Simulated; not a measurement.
Polarisability of the neptunium ion Np3+, [Rn] 5f4, at imaginary frequency. Method: scalar-relativistic Kohn-Sham, LDA (Slater exchange, Perdew-Wang correlation), spin-unpolarised, spherical densities, finite nucleus; Fermi nuclear charge, rms radius 5.7436 fm; computed with a radial shooting solver on a logarithmic mesh with Libxc functionals. Response by self-consistent Sternheimer equations with the Hartree and adiabatic LDA kernel, the relativistic mass of each level held fixed and spin-orbit coupling left out.

| w (hartree) | alpha1(iw) (bohr^3) |
|---|---|
| 0.00266 | 10.72 |
| 0.0143 | 10.70 |
| 0.0360 | 10.61 |
| 0.0697 | 10.37 |
| 0.118 | 9.875 |
| 0.186 | 9.179 |
| 0.280 | 8.400 |
| 0.413 | 7.567 |
| 0.605 | 6.574 |
| 0.892 | 5.305 |
| 1.35 | 3.812 |
| 2.12 | 2.356 |
| 3.59 | 1.209 |
| 6.94 | 0.4653 |
| 17.5 | 0.1069 |

Static values: alpha1 = 10.72 bohr^3 (1.588 angstrom^3; uncoupled 23.47).

The calculation behind this took 0.77 s (wall time) on one thread (processor not recorded).
